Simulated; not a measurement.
The mean radii <r> (bohr) of the occupied orbitals of an atom or ion are listed with their occupations. All-electron calculation, scalar-relativistic Kohn-Sham, PBEsol, spin-polarised, spherical densities, point nucleus. Program: a radial shooting solver on a logarithmic mesh with Libxc functionals.

| orbital | occ. | <r> |
|---|---|---|
| 1s up | 1 | 0.009357 |
| 1s down | 1 | 0.009357 |
| 2s up | 1 | 0.03943 |
| 2s down | 1 | 0.03943 |
| 2p up | 3 | 0.04060 |
| 2p down | 3 | 0.04060 |
| 3s up | 1 | 0.1035 |
| 3s down | 1 | 0.1035 |
| 3p up | 3 | 0.1145 |
| 3p down | 3 | 0.1145 |
| 3d up | 5 | 0.1060 |
| 3d down | 5 | 0.1060 |
| 4s up | 1 | 0.2209 |
| 4s down | 1 | 0.2209 |
| 4p up | 3 | 0.2512 |
| 4p down | 3 | 0.2512 |
| 4d up | 5 | 0.2596 |
| 4d down | 5 | 0.2596 |
| 4f up | 7 | 0.2459 |
| 4f down | 7 | 0.2459 |
| 5s up | 1 | 0.4345 |
| 5s down | 1 | 0.4345 |
| 5p up | 3 | 0.5084 |
| 5p down | 3 | 0.5084 |
| 5d up | 5 | 0.5721 |
| 5d down | 5 | 0.5720 |
| 6s up | 1 | 0.8767 |
| 6s down | 1 | 0.8760 |
| 5f up | 7 | 0.6727 |
| 5f down | 7 | 0.6721 |
| 6p up | 3 | 1.102 |
| 6p down | 3 | 1.100 |
| 6d up | 5 | 1.520 |
| 6d down | 4 | 1.504 |
| 7s up | 1 | 2.103 |
| 7s down | 1 | 2.076 |
| 7p up | 3 | 3.266 |

Name the element and its charge. Open shells, if any, are filled with parallel spins first.

Answer. Z = 114, flerovium, charge 0: Fl in [Rn] 5f14 6d9 7s2 7p3. The 1s radius gives Z: for a bare nucleus <r> = (2 gamma + 1)/(2Z) with gamma = sqrt(1 - (Z/c)^2), 0.009254 bohr for Z = 114, and screening makes it slightly larger (0.009357 here). The occupations add up to 114, and the charge is Z minus that.

Time and hardware: the calculation behind this took 0.46 s of wall time on one thread (processor not recorded).
